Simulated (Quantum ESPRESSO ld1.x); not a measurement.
Values are calculated unless marked as measured or tabulated.
Ionisation ladder of fermium, from Fm LXVII to Fm LXXXVIII. Each ion is in the ground configuration listed by NIST, and IE = E(next ion) - E(this ion). Level of theory: Dirac Kohn-Sham, PBEsol, spin-unpolarised, spherical densities, point nucleus; open shells are shared between the two j in proportion to 2j + 1 (ld1.x of Quantum ESPRESSO 7.5).

species	configuration	IE, Delta-SCF (eV)	-e(HOMO) (eV)	HOMO	IE, NIST (eV)	kind	error (eV)
Fm LXVII	[Ar] 3d10 4s2 4p4	4931.8	4721.9	4p3/2	4760	theory	+171.8
Fm LXVIII	[Ar] 3d10 4s2 4p3	5018.6	4807.1	4p3/2	4840	theory	+178.6
Fm LXIX	[Ar] 3d10 4s2 4p2	5105.3	4892.3	4p3/2	5420	theory	-314.7
Fm LXX	[Ar] 3d10 4s2 4p1	5191.9	4977.4	4p3/2	5510	theory	-318.1
Fm LXXI	[Ar] 3d10 4s2	5798.0	5752.8	4s1/2	5760	theory	+38.0
Fm LXXII	[Ar] 3d10 4s1	5888.4	5843.1	4s1/2	5860	theory	+28.4
Fm LXXIII	[Ar] 3d10	9315.2	9104.8	3d5/2	9200	theory	+115.2
Fm LXXIV	[Ar] 3d9	9508.4	9295.6	3d5/2	9370	theory	+138.4
Fm LXXV	[Ar] 3d8	9703.1	9488.0	3d5/2	9570	theory	+133.1
Fm LXXVI	[Ar] 3d7	9899.2	9681.7	3d5/2	9770	theory	+129.2
Fm LXXVII	[Ar] 3d6	10096.7	9876.9	3d5/2	9970	theory	+126.7
Fm LXXVIII	[Ar] 3d5	10295.6	10073.5	3d5/2	10160	theory	+135.6
Fm LXXIX	[Ar] 3d4	10495.9	10271.5	3d5/2	10660	theory	-164.1
Fm LXXX	[Ar] 3d3	10697.5	10470.8	3d5/2	10860	theory	-162.5
Fm LXXXI	[Ar] 3d2	10900.4	10671.3	3d5/2	11080	theory	-179.6
Fm LXXXII	[Ar] 3d1	11104.4	10873.1	3d5/2	11280	theory	-175.6
Fm LXXXIII	[Ar]	12408.7	11783.8	3p3/2	11850	theory	+558.7
Fm LXXXIV	[Ne] 3s2 3p5	12595.6	11966.0	3p3/2	12020	theory	+575.6
Fm LXXXV	[Ne] 3s2 3p4	12782.8	12148.6	3p3/2	12220	theory	+562.8
Fm LXXXVI	[Ne] 3s2 3p3	12970.2	12331.5	3p3/2	12390	theory	+580.2
Fm LXXXVII	[Ne] 3s2 3p2	13157.4	12514.4	3p3/2	14180	theory	-1022.6
Fm LXXXVIII	[Ne] 3s2 3p1	13344.0	12696.8	3p3/2	14400	theory	-1056.0

Reference values: NIST Atomic Spectra Database (exp. = measured, semi-emp. = semi-empirical, theory = theoretical value adopted there). The ionisation energy per charge of the ion left behind rises most, in proportion, at Fm LXXIII ([Ar] 3d10), from 81.784 to 127.61 eV. Spin polarisation and multiplet splitting are left out, so open shells lie too high by an amount that depends on their filling. Sharing an open shell by 2j + 1 raises it above the true ground level by a part of the spin-orbit splitting, which enters the differences from NIST.

Beside tabulated values, note that spin-unpolarised runs miss the spin-polarisation part of the exchange energy of open shells.

Cost: 23 timed runs behind this needed 0.56 to 0.67 s of wall time each (median 0.6 s), on one thread (processor not recorded).
